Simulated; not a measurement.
Harmonic frequencies (cm⁻¹) at PBE0-D4/def2-TZVP from the program: 39, 111, 132, 158, 201, 216, 272, 296, 404, 497, 511, 599, 605, 624, 752, 812, 889, 905, 966, 2205, 2242, 2708, 3734, 3875.

Each molecule was computed in one conformer, which needn't be the lowest.

Question: Which molecule is it?
A. `S[SiH](Cl)[O][GaH2]`
B. `SC1[SiH2]S1`
C. `[OH][Sb]([OH])[SiH2]S`
D. `B[CH2][SnH]([Cl])[Cl]`

Answer: C.

Wall times of runs on species here: PBE0-D4/def2-TZVP vibrational analysis (4 runs), 2.4 to 4.1 min each. They ran on 2 to 4 threads of Arm Neoverse V1 or Arm Neoverse V2 (where recorded). Some shared hosts; development build.
